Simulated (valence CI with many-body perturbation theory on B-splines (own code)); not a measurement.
# E1 line list for Th⁵⁸⁺

Calculated by relativistic CI+MBPT: four valence electrons over a frozen Dirac-Fock core [Ar] 3d10, a basis of 11 s, 11 p, 10 d, 8 f, 5 g, 2 h functions for each j, with the one-electron correlation potential Σ1, the two-electron term Σ2, the three-electron term Σ3, Breit, model QED; selected CI, second order for the rest, scaled by the run's own slope (own B-spline code, finite nucleus).

The last digits are not significant, and no measured levels were compared; by estimate large intervals hold to a few tenths of a per cent, small ones and those within an open d or f shell to about a per cent. Among the levels kept, up to 430 cm⁻¹ of a level comes from second order outside the variational space, and about a tenth of that is noise between levels of different J, which matters for small intervals.

Lines 151 to 200 of 575 in falling wavelength, among levels below 1263.2 eV, chosen from the strongest by gf and those to the six lowest levels. Wavelengths and rates use the calculated energies. Electric multipoles are in the length gauge, E1 and E2 with the static RPA response of the core. Weak lines are less certain than strong ones. Lines between different terms over intervals too small for the method are left out, as are lines whose strength nearly cancels. The highest levels of a list are the least certain.

Levels are named by their leading jj configuration (3d3/2^4 stands for four electrons in 3d with j = 3/2), which in mixed levels can hold well under half, so a name can repeat and another be missing. Letters in brackets count levels of one name in rising energy.

```
λ vac (Å)                           Upper                           Lower   A (s⁻¹)  S (a.u.) with core polarisation  S without
    45.97  (4s 4p1/2 4p3/2 4d5/2) J=1 [a]          (4s 4p1/2 4p3/2^2) J=0  1.97e+11                         2.84e-02   2.97e-02
    45.97  (4s 4p1/2 4d3/2 4d5/2) J=1 [b]  (4s 4p1/2 4p3/2 4d3/2) J=1 [c]  1.85e+11                         2.67e-02   2.79e-02
    45.93      (4s 4p1/2 4d5/2^2) J=3 [b]  (4s 4p1/2 4p3/2 4d5/2) J=3 [d]  1.83e+11                         6.12e-02   6.41e-02
    45.93          (4s 4p1/2^2 4d5/2) J=2          (4s 4p1/2^2 4p3/2) J=1  5.01e+11                         1.20e-01   1.25e-01
    45.87      (4s 4p1/2 4d5/2^2) J=1 [a]      (4s 4p1/2 4p3/2 4d5/2) J=0  3.50e+11                         5.00e-02   5.23e-02
    45.87  (4s 4p1/2 4p3/2 4f5/2) J=2 [b]  (4s 4p1/2 4p3/2 4d3/2) J=1 [d]  1.14e+11                         2.71e-02   2.84e-02
    45.83      (4s 4p3/2^2 4d5/2) J=3 [a]                (4s 4p3/2^3) J=2  9.00e+10                         3.00e-02   3.13e-02
    45.80  (4s 4p1/2 4p3/2 4d5/2) J=3 [a]          (4s 4p1/2 4p3/2^2) J=3  1.04e+11                         3.46e-02   3.62e-02
    45.74  (4s 4p1/2 4d3/2 4d5/2) J=2 [b]  (4s 4p1/2 4p3/2 4d3/2) J=2 [b]  1.37e+11                         3.23e-02   3.38e-02
    45.74      (4s 4p1/2 4d5/2^2) J=1 [a]  (4s 4p1/2 4p3/2 4d5/2) J=1 [c]  5.57e+11                         7.89e-02   8.26e-02
    45.70          (4s^2 4d3/2 4d5/2) J=4          (4s^2 4p3/2 4d3/2) J=3  9.89e+10                         4.19e-02   4.40e-02
    45.63          (4s^2 4d3/2 4d5/2) J=3          (4s^2 4p3/2 4d3/2) J=2  1.35e+11                         4.44e-02   4.66e-02
    45.55      (4s 4p1/2 4d3/2 4d5/2) J=5      (4s 4p1/2 4p3/2 4d3/2) J=4  1.48e+11                         7.58e-02   7.93e-02
    45.53  (4s 4p1/2 4d3/2 4d5/2) J=3 [a]  (4s 4p1/2 4p3/2 4d3/2) J=3 [a]  1.65e+11                         5.38e-02   5.62e-02
    45.52          (4s^2 4p3/2 4d5/2) J=2              (4s^2 4p3/2^2) J=2  4.51e+11                         1.05e-01   1.10e-01
    45.50  (4s 4p1/2 4d3/2 4d5/2) J=3 [c]  (4s 4p1/2 4p3/2 4d3/2) J=2 [c]  1.43e+11                         4.64e-02   4.86e-02
    45.45              (4s^2 4d5/2^2) J=4          (4s^2 4p3/2 4d5/2) J=3  1.53e+12                         6.40e-01   6.69e-01
    45.42      (4s 4p1/2 4d5/2^2) J=3 [a]  (4s 4p1/2 4p3/2 4d5/2) J=4 [c]  9.46e+10                         3.06e-02   3.21e-02
    45.37      (4s 4p1/2 4d5/2^2) J=4 [a]  (4s 4p1/2 4p3/2 4d5/2) J=3 [b]  4.21e+11                         1.75e-01   1.83e-01
    45.35  (4s 4p1/2 4d3/2 4d5/2) J=1 [c]  (4s 4p1/2 4p3/2 4d3/2) J=1 [d]  2.93e+11                         4.05e-02   4.24e-02
    45.34          (4s 4p1/2 4d5/2^2) J=0  (4s 4p1/2 4p3/2 4d5/2) J=1 [b]  7.88e+11                         3.63e-02   3.79e-02
    45.32              (4s^2 4d5/2^2) J=2          (4s^2 4p3/2 4d5/2) J=3  1.94e+11                         4.46e-02   4.67e-02
    45.27  (4s 4p1/2 4p3/2 4f7/2) J=3 [e]  (4s 4p1/2 4p3/2 4d5/2) J=3 [a]  8.27e+10                         2.65e-02   2.77e-02
    45.20      (4s 4p1/2 4d5/2^2) J=1 [b]  (4s 4p1/2 4p3/2 4d5/2) J=2 [c]  7.51e+11                         1.03e-01   1.07e-01
    45.20  (4s 4p1/2 4d3/2 4d5/2) J=4 [a]  (4s 4p1/2 4p3/2 4d3/2) J=3 [a]  1.97e+11                         8.08e-02   8.45e-02
    45.17  (4s 4p1/2 4d3/2 4d5/2) J=3 [c]  (4s 4p1/2 4p3/2 4d3/2) J=3 [b]  9.74e+10                         3.10e-02   3.24e-02
    45.13          (4s^2 4p1/2 4d5/2) J=2          (4s^2 4p1/2 4p3/2) J=2  9.80e+10                         2.22e-02   2.33e-02
    45.02  (4s 4p1/2 4p3/2 4d5/2) J=2 [a]      (4s 4p1/2 4p3/2^2) J=2 [a]  4.55e+11                         1.02e-01   1.07e-01
    44.99          (4s^2 4d3/2 4d5/2) J=2          (4s^2 4p3/2 4d3/2) J=1  1.64e+11                         3.69e-02   3.87e-02
    44.94      (4s 4p1/2 4d5/2^2) J=2 [a]  (4s 4p1/2 4p3/2 4d5/2) J=1 [a]  1.71e+11                         3.83e-02   4.01e-02
    44.94  (4s 4p1/2 4d3/2 4d5/2) J=4 [b]      (4s 4p1/2 4p3/2 4d3/2) J=4  8.79e+10                         3.54e-02   3.71e-02
    44.93       (4p1/2^2 4p3/2 4d5/2) J=1           (4p1/2^2 4p3/2^2) J=0  5.73e+11                         7.70e-02   8.05e-02
    44.93      (4s 4p1/2 4d5/2^2) J=1 [b]  (4s 4p1/2 4p3/2 4d5/2) J=1 [c]  2.58e+11                         3.47e-02   3.62e-02
    44.91          (4s^2 4p1/2 4d5/2) J=3          (4s^2 4p1/2 4p3/2) J=2  5.99e+11                         1.87e-01   1.96e-01
    44.91  (4s 4p1/2 4d3/2 4d5/2) J=3 [a]  (4s 4p1/2 4p3/2 4d3/2) J=2 [a]  2.37e+11                         7.42e-02   7.77e-02
    44.87          (4s 4p1/2 4d5/2^2) J=5  (4s 4p1/2 4p3/2 4d5/2) J=4 [b]  5.36e+11                         2.63e-01   2.75e-01
    44.85      (4s 4p1/2 4p3/2 4d5/2) J=0      (4s 4p1/2 4p3/2^2) J=1 [b]  7.21e+11                         3.21e-02   3.36e-02
    44.84  (4s 4p1/2 4p3/2 4d5/2) J=3 [b]          (4s 4p1/2 4p3/2^2) J=3  3.87e+11                         1.21e-01   1.26e-01
    44.84  (4s 4p1/2 4d3/2 4d5/2) J=2 [c]  (4s 4p1/2 4p3/2 4d3/2) J=2 [c]  1.19e+11                         2.65e-02   2.77e-02
    44.84  (4s 4p1/2 4p3/2 4f5/2) J=2 [a]  (4s 4p1/2 4p3/2 4d3/2) J=2 [b]  2.53e+11                         5.63e-02   5.89e-02
    44.77      (4s 4p1/2 4d5/2^2) J=2 [b]  (4s 4p1/2 4p3/2 4d5/2) J=1 [b]  2.30e+11                         5.10e-02   5.34e-02
    44.70  (4s 4p1/2 4p3/2 4d5/2) J=2 [c]      (4s 4p1/2 4p3/2^2) J=1 [b]  1.10e+11                         2.42e-02   2.53e-02
    44.66  (4s 4p1/2 4d3/2 4d5/2) J=2 [c]  (4s 4p1/2 4p3/2 4d3/2) J=1 [b]  1.89e+11                         4.16e-02   4.35e-02
    44.65  (4s 4p1/2 4p3/2 4f7/2) J=2 [c]  (4s 4p1/2 4p3/2 4d5/2) J=2 [a]  2.26e+11                         4.97e-02   5.19e-02
    44.58          (4s^2 4d3/2 4d5/2) J=2          (4s^2 4p3/2 4d3/2) J=2  3.77e+11                         8.25e-02   8.63e-02
    44.53          (4s 4p1/2^2 4d5/2) J=3          (4s 4p1/2^2 4p3/2) J=2  5.85e+11                         1.79e-01   1.87e-01
    44.47      (4s 4p3/2^2 4d5/2) J=3 [b]                (4s 4p3/2^3) J=2  7.94e+10                         2.41e-02   2.52e-02
    44.47              (4s^2 4d5/2^2) J=0          (4s^2 4p3/2 4d5/2) J=1  1.56e+12                         6.78e-02   7.10e-02
    44.45  (4s 4p1/2 4d3/2 4d5/2) J=2 [a]  (4s 4p1/2 4p3/2 4d3/2) J=2 [a]  3.28e+11                         7.10e-02   7.43e-02
    44.43      (4s 4p1/2 4d5/2^2) J=4 [a]  (4s 4p1/2 4p3/2 4d5/2) J=3 [a]  6.20e+11                         2.41e-01   2.52e-01
```

Time and hardware: a run of the calculation behind this needed 2.7 min on one thread of Arm Neoverse V2. The host was shared with other jobs.
